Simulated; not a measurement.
The gradient vanishes at this geometry of RuH2 (point group C2v).

```xyz
3

Ru    -0.0089     0.0026    -0.3808
H      1.6001    -0.0317     0.1530
H     -1.5912     0.0291     0.2278
```
Charge 0, spin multiplicity 5.

### Question
A frequency calculation with B3LYP (VWN5)/def2-TZVP with def2 ECPs, unrestricted follows. What does it show?

### Answer
Minimum. Modes (cm⁻¹): 704, 1617, 1806. At this level the state lies 17.5 kcal/mol above the end found at multiplicity 3. At this point <S²> = 6.01. Spin–orbit coupling is left out, which matters for heavy atoms.
